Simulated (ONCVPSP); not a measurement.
# Scattering properties, ONCV potential for neodymium (Nd)

Nd, optimised norm-conserving Vanderbilt (ONCV), made with ONCVPSP 4.0.1 (LDA (Perdew-Wang 92), scalar-relativistic). Core [Kr] 4d10 4f3, reference 5s2 5p6 5d1 6s0.5 (charge +1.5). Waves: 5s+6s: rc 2.00 bohr, ncon 3, nbas 6, qcut 6 1/bohr, 2 projectors; 5p: rc 2.60 bohr, ncon 4, nbas 7, qcut 4.9 1/bohr, 2 projectors, debl 3.9 Ha; 5d: rc 3.60 bohr, ncon 4, nbas 9, qcut 5.3 1/bohr, 2 projectors, debl 0.7 Ha. Local part: polynomial inside 1.95 bohr (lpopt 5, dvloc0 0 Ha). Core correction: Teter function, fcfact 2.75, rcfact 1.3.

The phase is arctan(r·R′/R) of the radial function R(r), unwrapped; energies in Ha, scanned from -3 to 5 Ha. A pole is an energy at which the radial function vanishes at the test radius. The pseudo phase is shifted by a multiple of π to meet the all-electron one at the reference energy, and phase errors are pseudo minus all-electron; the curves can meet again beyond the range given. Levels narrower than the energy grid can be missing from the lists of poles.

Question: For each channel, where are the poles, and over which energies does the pseudopotential scatter like the atom?

Answer:

```json
{"channel": "s", "radius (bohr)": "2.03", "reference energy (Ha)": "-0.43", "poles, all-electron": "-1.37", "poles, pseudo": "-1.37", "unbroken range about the reference energy with phases within 0.05 rad": "the whole range", "phase error 1 Ha above the reference energy (rad)": "-0.000"}
{"channel": "p", "radius (bohr)": "2.63", "reference energy (Ha)": "-1.26", "poles, all-electron": "-1.05, 2.60", "poles, pseudo": "-1.05, 2.60", "unbroken range about the reference energy with phases within 0.05 rad": "below 4.2", "phase error 1 Ha above the reference energy (rad)": "-0.005"}
{"channel": "d", "radius (bohr)": "3.66", "reference energy (Ha)": "-0.44", "poles, all-electron": "-0.30, 1.35, 4.01", "poles, pseudo": "-0.30, 1.35, 4.12", "unbroken range about the reference energy with phases within 0.05 rad": "below 2.3", "phase error 1 Ha above the reference energy (rad)": "+0.000"}
```

Phases in the d channel:

| E (Ha) | all-electron | pseudo |
| --- | --- | --- |
| -2.98 | 1.435 | 1.435 |
| -2.54 | 1.419 | 1.419 |
| -2.10 | 1.398 | 1.398 |
| -1.66 | 1.364 | 1.364 |
| -1.22 | 1.297 | 1.297 |
| -0.78 | 1.054 | 1.054 |
| -0.34 | -1.509 | -1.509 |
| 0.10 | -2.112 | -2.112 |
| 0.54 | -4.293 | -4.293 |
| 0.98 | -4.617 | -4.617 |
| 1.42 | -4.727 | -4.726 |
| 1.86 | -4.834 | -4.831 |
| 2.30 | -5.228 | -5.181 |
| 2.74 | -7.524 | -7.481 |
| 3.18 | -7.746 | -7.734 |
| 3.62 | -7.815 | -7.806 |
| 4.06 | -7.859 | -7.849 |
| 4.50 | -7.902 | -7.887 |
| 4.94 | -7.970 | -7.938 |

Cost: the ONCVPSP run behind this took 7.8 s of wall time on one thread (processor not recorded).
